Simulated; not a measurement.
Trial structure: SiH2(Me)2, multiplicity 3.

```xyz
11

Si     0.0462    -0.5489    -0.4944
C      1.4583     0.5412    -0.0508
C     -1.5195    -0.0834     0.4651
H      0.4200    -1.9691    -0.1488
H     -0.1993    -0.5279    -1.9740
H      1.2364     1.6309    -0.2691
H      2.3799     0.3570    -0.5731
H      1.6990     0.5087     1.0394
H     -2.3329    -0.7423     0.2401
H     -1.8306     0.9638     0.1901
H     -1.3576    -0.1302     1.5755
```
Charge 0, spin multiplicity 3.

### Question
Describe the outcome of relaxing it with PBE0/def2-TZVP, unrestricted.

### Answer
After 77 energy evaluations the energy has fallen by 4.26 eV and it ends as a complex of CH5Si + CH3 (closest contact C3···H6 3.0 Å), SMILES C[SiH2].[CH3]. Against the intended bonding: No longer counted as bonds: Si1–C3 (1.89 → 4.32 Å). The end point (C1): very flat minimum (lowest mode 15 cm⁻¹; its symmetry is not resolved).

Final geometry:
```xyz
11

Si     1.2321    -1.0808    -1.2077
C      1.6280     0.3820    -0.1054
C     -2.2249     0.4013     0.9160
H      0.6834    -2.2287    -0.4300
H      0.2733    -0.7176    -2.2901
H      0.7172     0.7368     0.3883
H      2.0464     1.2059    -0.6868
H      2.3499     0.1049     0.6652
H     -2.0492    -0.5535     0.4414
H     -2.4979     1.2590     0.3186
H     -2.1586     0.4906     1.9906
```

At this level the state lies 3.88 eV above the end found at multiplicity 1. At the end point <S²> = 2.01. Which piece holds the spin is not read from the run. Distances between the pieces and their soft modes are only loosely converged. Bonds are judged by distance (1.2 times the sum of covalent radii, 1.32 for bridging hydrogen, 1.5 where pieces are held stiffly; atoms across a flat four-ring of two O, N, S or halogen bridges, and doubly bridged s-block atoms, are not joined).
